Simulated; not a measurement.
`C/C=[N]\[GeH3]` + `COCS` → `COCSC` + `C=[N][GeH3]`  (substitution at a C–C bond)

Gas-phase electronic energies from the program, PBE0-D4/def2-TZVP geometries. CCSD(T)/CBS adds triple-zeta CCSD(T) − MP2 to the extrapolated MP2 energy (def2 sets, frozen cores). This one scheme is used for every species. DFT in def2-TZVPP. B3LYP here is the variant with VWN-RPA as its local correlation; programs differ in this. For Ge outer-core shells are correlated without core-valence functions, which leaves a few kJ/mol of doubt a bond. Scalar relativity is left out up to krypton. One conformer a species, not always the lowest.

`C/C=[N]\[GeH3]`:

Cartesian coordinates in Å:
```
C -0.498 0.897 1.113
C -1.132 0.433 -0.160
N -0.672 -0.320 -1.061
Ge 1.032 -1.068 -0.981
H -0.455 1.991 1.127
H -1.117 0.598 1.965
H 0.510 0.503 1.254
H -2.152 0.819 -0.311
H 1.172 -1.998 0.241
H 2.120 0.023 -0.915
H 1.192 -1.880 -2.271
```

`COCS`:

Z-matrix (Å, degrees):
```
C
O 1 1.407
H 1 1.098 2 111.0
H 1 1.095 2 111.3 3 -121.4
H 1 1.089 2 107.1 3 119.0
C 2 1.386 1 114.0 3 59.7
S 6 1.823 2 115.7 1 69.3
H 6 1.089 2 107.0 1 -169.1
H 6 1.098 2 111.8 1 -49.7
H 7 1.342 6 96.0 2 68.6
```

`COCSC`:

Cartesian coordinates in Å:
```
C 0.465 1.750 0.801
O 0.445 0.371 1.080
C -0.754 -0.251 0.744
S -1.077 -0.410 -1.029
C 0.255 -1.541 -1.456
H -0.319 2.276 1.363
H 0.322 1.943 -0.267
H 1.439 2.126 1.112
H -0.721 -1.248 1.187
H -1.620 0.292 1.146
H 0.231 -1.676 -2.537
H 1.219 -1.122 -1.170
H 0.114 -2.511 -0.975
```

`C=[N][GeH3]`:

Cartesian coordinates in Å:
```
C -0.491 1.326 -0.582
N -0.909 0.317 0.042
Ge 0.285 -1.044 0.482
H 0.551 1.485 -0.905
H -1.190 2.130 -0.843
H 1.702 -0.694 -0.029
H -0.226 -2.333 -0.174
H 0.278 -1.187 2.009
```

Task: Is it downhill or uphill in electronic energy at CCSD(T)/CBS, and by how much? (Best estimate.)

Result: The calculation gave: Uphill: ΔE = +18.4 kJ/mol.

Task: What do these levels give: r2SCAN-D4, B3LYP-D4, PBE, PBE0, B3LYP, HF/def2-TZVPP, MP2/def2-TZVPP, CCSD/def2-TZVPP, CCSD(T)/def2-TZVPP, MP2/def2-QZVPP, HF/CBS(def2), MP2/CBS(def2)? (An estimate is asked.)

Result: Computed: r2SCAN-D4 21.7, B3LYP-D4 19.4, PBE 20.6, PBE0 21.2, B3LYP 19.7, HF/def2-TZVPP 19.5, MP2/def2-TZVPP 17.7, CCSD/def2-TZVPP 19.6, CCSD(T)/def2-TZVPP 19.1, MP2/def2-QZVPP 17.3, HF/CBS(def2) 19.4, MP2/CBS(def2) 17.0 kJ/mol.

Largest T1 diagnostic among the species: 0.013.

Wall-clock times of runs on species here (8 to 13 atoms): PBE0-D4/def2-TZVPP single point (4 runs), 2.7 to 3.5 s each on 2 to 4 threads; B3LYP-D4/def2-TZVPP single point (4 runs), 3.6 to 6 s each on 2 to 4 threads; MP2/def2-QZVPP single point (3 runs), 19 to 31 s each on 2 to 4 threads; CCSD(T)/def2-QZVPP single point, 29 s on one NVIDIA H100 GPU, with 2 threads; CCSD(T)/def2-TZVPP single point (4 runs), 7 s to 4.4 min each on 2 to 4 threads, plus one NVIDIA H100 GPU for one of the runs; PBE0-D4/def2-TZVP vibrational analysis (2 runs), 1.8 to 3.2 min each on 2 to 4 threads. They ran on various AMD EPYC, Arm Neoverse and Intel Xeon processors. The hosts and some GPUs were shared, and the program was a development build.
